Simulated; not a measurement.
Kinetic energies: the exact non-interacting value of the Kohn-Sham orbitals and orbital-free approximations, in hartree. Species: Li+ [He]; Au33+ [Kr] 4d10; Sr+ [Kr] 5s1. Method: non-relativistic Kohn-Sham, PBE, spin-polarised, spherical densities, point nucleus; computed with a radial shooting solver on a logarithmic mesh with Libxc functionals. Every spin shell is full or empty, so the densities are truly spherical. Functionals are evaluated on that one density, not self-consistently.

functional	Li+	Au33+	Sr+
exact	7.21521	17294.0	3131.10
Thomas-Fermi	6.4970	16446	2950.8
von Weizsacker	7.2152	6412.6	1425.6
TF + vW	13.712	22859	4376.3
TF + vW/9	7.2987	17159	3109.2
TF + vW/5	7.9400	17729	3235.9
LC94	7.2710	17281	3133.0
APBEK	7.2640	17286	3135.2
revAPBEK	7.3278	17312	3141.7
Perdew 92	7.3003	17160	3109.5
Thakkar	7.2905	17150	3116.1
Pearson	6.9463	17124	3099.1
LKT	11.577	20190	3799.4
Ernzerhof	7.5508	17202	3119.5

Timing: 3 timed runs behind this took 0.11 to 0.29 s of wall time each, on one thread (processor not recorded).
